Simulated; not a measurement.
Ar, configuration [Ne] 3s2 3p5 4s1 (not the ground configuration). Calculated with a radial shooting solver on a logarithmic mesh with Libxc functionals: scalar-relativistic Kohn-Sham, LDA (Slater exchange, Perdew-Wang correlation), spin-polarised, spherical densities, point nucleus; open shells are filled with parallel spins first.

Normalised radial functions P(r) = r R(r), r in bohr:

```
   r/bohr * 4s down (the largest magnitude, 0.464, reaches the edge; | marks zero)
 0.003214                             |*
 0.004286                             |*
 0.005671                             |*
 0.007564                             |*
  0.01009                             | *
  0.01346                             | *
   0.0178                             |  *
  0.02374                             |  *
  0.03167                             |  *
  0.04224                             |   *
  0.05589                             |  *
  0.07454                             |  *
  0.09942                             |*
   0.1326                            *|
   0.1755                         *   |
    0.234                       *     |
   0.3121                       *     |
   0.4163                         *   |
   0.5508                             | *
   0.7346                             |       *
   0.9798                             |           *
    1.307                             |        *
    1.729                             *
    2.306                 *           |
    3.076      *                      |
    4.103  *                          |
    5.428    *                        |
     7.24           *                 |
    9.656                    *        |
    12.88                          *  |
    17.04                            *|
    22.73                             *
```

4s down (empty): eigenvalue -1.873 eV, 3 radial nodes at r = 0.113, 0.504, 1.71 bohr, <r> = 5.31 bohr, 90 % of the charge inside 8.13 bohr.

Timing: the calculation behind this needed 0.14 s on one thread of Arm Neoverse V2. The host was shared with other jobs.
